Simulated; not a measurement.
Cost and result up the ladder for Ag(pzH)I (C3H4AgIN2) (11 atoms). Charge 0, multiplicity 1. Geometry: PBE-D4/def2-SVP.

| atom | x (Å) | y (Å) | z (Å) |
| --- | --- | --- | --- |
| Ag1 | 0.461 | -2.426 | -1.018 |
| C2 | 0.865 | 0.191 | 0.765 |
| C3 | 0.271 | 1.447 | 1.021 |
| C4 | -0.850 | 1.489 | 0.194 |
| I5 | 0.762 | -4.741 | -2.098 |
| N6 | 0.157 | -0.489 | -0.155 |
| N7 | -0.874 | 0.313 | -0.486 |
| H8 | 1.768 | -0.255 | 1.198 |
| H9 | 0.612 | 2.221 | 1.715 |
| H10 | -1.618 | 2.254 | 0.042 |
| H11 | -1.553 | -0.004 | -1.180 |

The program on 4 threads of Intel Xeon 6975P-C on a shared host. Times are rough, and most runs start from the orbitals of an earlier one. r2SCAN0-D4/def2-TZVP serves as the yardstick here, not as an exact answer. Differences are given only for rows in sets of like size (and for xTB, whose basis is part of the method), since another set adds its own error. Binding counts from free atoms at the same level (Ag doublet, C triplet, I doublet, N quartet, H doublet; other spins of the atoms weren't run), without zero-point energy or a counterpoise term.

In the def2 sets Ag, I take a core potential; there is no spin–orbit coupling. HSE06 is defined as in plane-wave codes, on full-range PBE exchange. Correlated methods freeze 9 core orbitals; core or outer-core shells of Ag, I are correlated, in sets that lack core-valence functions. No other spin state of charge 0 was run. Another isomer (singlet) lies 0.19 eV lower at PBE0-D4/def2-TZVP; other spin states weren't run for this one.

Correlated methods converge slowly with the basis.

```tsv
level	functions	binding energy per atom (eV)	difference from r2SCAN0-D4/def2-TZVP (eV)	remarks
r2SCAN-D4/def2-TZVP	269	4.09	0.11	–
PBE-D4/def2-SVP	147	4.32	–	–
PBE0-D4/def2-TZVP	269	4.12	0.14	–
HSE06-D4/def2-TZVP	269	4.13	0.15	–
PBE-D4/def2-TZVP (with forces)	269	4.26	0.28	–
MP2/def2-TZVP	269	4.04	0.06	test for broken spin undecided
PBE0-D4/def2-SVP	147	4.18	–	–
r2SCANh-D4/def2-TZVP	269	4.04	0.06	–
r2SCAN0-D4/def2-TZVP	269	3.98	0.00	–
```

Problem. Estimate how long each takes.

Solution. PBE-D4/def2-SVP 1 s; PBE0-D4/def2-SVP 1.6 s; PBE-D4/def2-TZVP (with forces) 2.4 s; PBE0-D4/def2-TZVP 3.2 s; r2SCAN-D4/def2-TZVP 3.2 s; HSE06-D4/def2-TZVP 3.2 s; MP2/def2-TZVP 3.9 s; r2SCAN0-D4/def2-TZVP 4.1 s; r2SCANh-D4/def2-TZVP 4.5 s. On shared hardware such times vary by a factor of up to 3.
